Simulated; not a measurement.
Trial structure: [Al(Me)2]+, multiplicity 1.

```xyz
9

Al     0.0236     0.0337     0.0114
C      1.4945     0.1915    -1.2507
H      2.2027    -0.6909    -1.1368
H      2.0881     1.1469    -1.0396
H      1.1591     0.2638    -2.2779
C     -1.4994    -0.1913     1.2365
H     -2.0666    -1.1241     1.0051
H     -2.2174     0.6022     1.1644
H     -1.1847    -0.2316     2.2877
```
Charge +1, spin multiplicity 1.

Question: What does the optimisation end at, by PBE0/def2-TZVP, unrestricted as run?

Answer: After 4 energy evaluations the energy has fallen by 3.56 kcal/mol and the intended bonds are there, in a shape that is linear. The end point (D3d): very flat minimum (lowest mode 7 cm⁻¹; its symmetry is not resolved).

Final geometry:
```xyz
9

Al     0.0005     0.0028     0.0011
C      1.4660     0.1961    -1.1997
H      2.1485    -0.6537    -1.1047
H      2.0189     1.1144    -0.9806
H      1.1070     0.2423    -2.2322
C     -1.4660    -0.1955     1.2000
H     -2.0121    -1.1178     0.9807
H     -2.1539     0.6496     1.1023
H     -1.1089    -0.2380     2.2333
```

No other multiplicity that converged ends lower. At the end point <S²> = 0.00. Bonds are judged by distance (1.2 times the sum of covalent radii, 1.32 for bridging hydrogen, 1.5 where pieces are held stiffly; atoms across a flat four-ring of two O, N, S or halogen bridges, and doubly bridged s-block atoms, are not joined).
